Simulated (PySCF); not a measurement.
Ga(H)2(Me)(OH2) (CH₇GaO), SMILES O.[CH3][GaH2] (of its parts, which are bonded in the computed structure), neutral, multiplicity 1. Atoms are numbered in the order given.

```xyz
10

Ga     0.4567     0.1237     0.0000
H      1.1959    -0.2500     1.3528
H      1.1959    -0.2500    -1.3528
C     -0.9266     1.5308     0.0000
H     -1.5683     1.4709    -0.8937
H     -1.5683     1.4709     0.8937
H     -0.4542     2.5279     0.0000
O     -0.7853    -1.6915     0.0000
H     -0.5590    -2.2295    -0.7710
H     -0.5590    -2.2295     0.7710
```
Charge 0, spin multiplicity 1.

Coordinates come from a ωB97X-D3(BJ)/def2-SVP optimisation.

Computed with PBE0/pcSseg-1 (PySCF).

GIAO shieldings, no solvent; atoms alike by connectivity are averaged. δ = σ(ref) − σ: ¹H against TMS (σ = 31.56 ppm); ¹³C against TMS (σ = 186.3 ppm); ¹⁷O against H2O (σ = 334.2 ppm), references at their B3LYP-D3(BJ)/def2-TZVP geometries, non-relativistic.

| nucleus | atoms | count | δ (ppm) |
|---|---|---|---|
| ¹H | H2, H3 | 2 | 5.25 |
| ¹H | H9, H10 | 2 | 2.40 |
| ¹H | H5, H6, H7 | 3 | 0.24 |
| ¹³C | C4 | 1 | -4.0 |
| ¹⁷O | O8 | 1 | 12.1 |
